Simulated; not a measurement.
Input (CCSDT/cc-pVDZ):

Input:
```yaml
crystal:
  periodic: [false, false, false]
  atoms:
    - {symbol: N, position_ang: [-0.00000000, -0.00000000, -1.25788698]}
    - {symbol: C, position_ang: [-0.00000000, -0.00000000, -0.07148933]}
    - {symbol: O, position_ang: [0.00000000, 0.00000000, 1.15426811]}
basis:
  gaussian:
    orbitals: cc-pVDZ
total_charge: -1
magnetization: {spin_polarized: false}
correlation: {method: ccsdt, electrons: outside_noble_gas}
```

Output:

```
WARN dft: RAYON_NUM_THREADS=1 ignored (pool sized by the plan → 1); use --threads N
Functional definition: HF
integrals: 0.02 GiB planned
722 factors; integrals over basis functions are off by at most 1.9e-7 eV
mean field: 0.09 GiB planned
mean field evaluation 1: about -4547.4934 eV, gradient 3.3e1 eV
mean field evaluation 2: about -4547.4985 eV, gradient 3.3e1 eV
mean field evaluation 4: about -4549.8995 eV, gradient 3.4e0 eV
mean field evaluation 8: about -4549.9400 eV, gradient 1.4e-1 eV
mean field evaluation 16: about -4549.9257 eV, gradient 1.6e0 eV
mean field -4549.94009073 eV, -167.2072142743 hartree, gradient 1.4e-6 eV, S^2 0.000000; 0 other end points of the search recorded, 0 dependent functions left out
3 core orbitals not correlated
reference -4549.94009073 eV, -167.2072142743 hartree; 8, 8 occupied and 31, 31 virtual orbitals, 722 factors
second order -12.61963189 eV of doubles, -0.00000000 eV of singles
coupled cluster: 0.18 GiB planned
cycle   1  -12.15183578 eV  change    4.7e-1 eV  update   1.3e-1
cycle   2  -12.79608321 eV  change   -6.4e-1 eV  update   7.4e-2
cycle   3  -13.15990352 eV  change   -3.6e-1 eV  update   2.4e-2
cycle   4  -13.16390455 eV  change   -4.0e-3 eV  update   9.7e-3
cycle   5  -13.13767238 eV  change    2.6e-2 eV  update   3.9e-3
cycle   6  -13.13592822 eV  change    1.7e-3 eV  update   1.6e-3
cycle   7  -13.13939393 eV  change   -3.5e-3 eV  update   5.4e-4
cycle   8  -13.13969892 eV  change   -3.0e-4 eV  update   2.4e-4
cycle   9  -13.13934004 eV  change    3.6e-4 eV  update   7.8e-5
cycle  10  -13.13938196 eV  change   -4.2e-5 eV  update   3.6e-5
cycle  11  -13.13929247 eV  change    8.9e-5 eV  update   1.3e-5
cycle  12  -13.13929417 eV  change   -1.7e-6 eV  update   5.3e-6
cycle  13  -13.13930124 eV  change   -7.1e-6 eV  update   1.7e-6
cycle  14  -13.13930123 eV  change    1.2e-8 eV  update   5.3e-7
Total energy: -4563.07939197 eV, -167.6900746884 hartree
```
